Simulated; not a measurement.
Er4+, 64 electrons, occupied as [Xe] 4f10.

Calculated with a radial shooting solver on a logarithmic mesh with Libxc functionals: Dirac Kohn-Sham, PBE, spin-unpolarised, spherical densities, finite nucleus; open shells are shared between the two j in proportion to 2j + 1; Fermi nuclear charge, rms radius 5.2516 fm.

Energy parts (eV):
total: -356334.89
kinetic: 393242.54
electron-nucleus: -878179.45
Hartree: 136148.88
exchange-correlation: -7546.86

Orbitals (lengths in bohr, moments of r in powers of bohr; <r^-3> diverges for s and p1/2; r(max) is where P^2 peaks):
1s1/2: occ. 2; eigenvalue (eV) -57348.08; <r^4> 8.648e-07; r(max) 0.01286; <1/r> 77.54; small-component weight 6.48e-02
2s1/2: occ. 2; eigenvalue (eV) -9675.273; <r^4> 0.0001339; r(max) 0.07342; <1/r> 18.65; small-component weight 1.45e-02
2p1/2: occ. 2; eigenvalue (eV) -9218.888; <r^4> 0.00008191; r(max) 0.05513; <1/r> 18.62; small-component weight 1.45e-02
2p3/2: occ. 4; eigenvalue (eV) -8302.159; <r^4> 0.0001118; <r^-3> 12190; r(max) 0.06135; <1/r> 16.15; small-component weight 1.33e-02
3s1/2: occ. 2; eigenvalue (eV) -2212.141; <r^4> 0.005078; r(max) 0.2074; <1/r> 6.825; small-component weight 4.66e-03
3p1/2: occ. 2; eigenvalue (eV) -2011.669; <r^4> 0.004558; r(max) 0.1950; <1/r> 6.741; small-component weight 4.60e-03
3p3/2: occ. 4; eigenvalue (eV) -1819.167; <r^4> 0.005746; <r^-3> 2657; r(max) 0.2080; <1/r> 6.109; small-component weight 4.26e-03
3d3/2: occ. 4; eigenvalue (eV) -1475.926; <r^4> 0.004042; <r^-3> 452.2; r(max) 0.1643; <1/r> 5.994; small-component weight 4.15e-03
3d5/2: occ. 6; eigenvalue (eV) -1433.871; <r^4> 0.004341; <r^-3> 395.3; r(max) 0.1679; <1/r> 5.840; small-component weight 4.05e-03
4s1/2: occ. 2; eigenvalue (eV) -481.0194; <r^4> 0.1226; r(max) 0.4740; <1/r> 2.862; small-component weight 1.51e-03
4p1/2: occ. 2; eigenvalue (eV) -400.7761; <r^4> 0.1371; r(max) 0.4761; <1/r> 2.754; small-component weight 1.42e-03
4p3/2: occ. 4; eigenvalue (eV) -357.1560; <r^4> 0.1728; <r^-3> 603.0; r(max) 0.5035; <1/r> 2.537; small-component weight 1.30e-03
4d3/2: occ. 4; eigenvalue (eV) -224.8799; <r^4> 0.2359; <r^-3> 88.35; r(max) 0.5057; <1/r> 2.320; small-component weight 1.12e-03
4d5/2: occ. 6; eigenvalue (eV) -216.8957; <r^4> 0.2541; <r^-3> 75.94; r(max) 0.5145; <1/r> 2.267; small-component weight 1.09e-03
4f5/2: occ. 4.28571; eigenvalue (eV) -56.8140; <r^4> 1.052; <r^-3> 12.21; r(max) 0.4985; <1/r> 1.774; small-component weight 7.08e-04
4f7/2: occ. 5.71429; eigenvalue (eV) -55.5831; <r^4> 1.116; <r^-3> 11.73; r(max) 0.5034; <1/r> 1.751; small-component weight 6.94e-04
5s1/2: occ. 2; eigenvalue (eV) -99.1521; <r^4> 3.842; r(max) 1.091; <1/r> 1.112; small-component weight 3.33e-04
5p1/2: occ. 2; eigenvalue (eV) -76.0057; <r^4> 5.836; r(max) 1.177; <1/r> 0.9987; small-component weight 2.75e-04
5p3/2: occ. 4; eigenvalue (eV) -69.5788; <r^4> 7.455; <r^-3> 88.19; r(max) 1.252; <1/r> 0.9272; small-component weight 2.45e-04
5d3/2: occ. 0; eigenvalue (eV) -38.5521; <r^4> 24.32; <r^-3> 7.820; r(max) 1.573; <1/r> 0.6890; small-component weight 1.40e-04
5d5/2: occ. 0; eigenvalue (eV) -37.8567; <r^4> 25.99; <r^-3> 6.709; r(max) 1.603; <1/r> 0.6755; small-component weight 1.35e-04
6s1/2: occ. 0; eigenvalue (eV) -33.5501; <r^4> 92.61; r(max) 2.551; <1/r> 0.4764; small-component weight 8.09e-05
6p1/2: occ. 0; eigenvalue (eV) -27.3290; <r^4> 149.4; r(max) 2.865; <1/r> 0.4241; small-component weight 6.72e-05
6p3/2: occ. 0; eigenvalue (eV) -25.9980; <r^4> 177.6; <r^-3> 18.82; r(max) 3.005; <1/r> 0.4053; small-component weight 6.32e-05

The highest occupied level is 4f7/2 at -55.583 eV. Summed over all electrons, <r^2> = 30.32 bohr^2, which gives a Langevin (diamagnetic) susceptibility term of -24 x 10^-6 cm^3/mol. The electron density at the nucleus is 8.728e+05 e/bohr^3. The density falls to 0.001 e/bohr^3 at r = 2.98 bohr.

Cost: the calculation behind this took 0.18 s of wall time on one thread (processor not recorded).
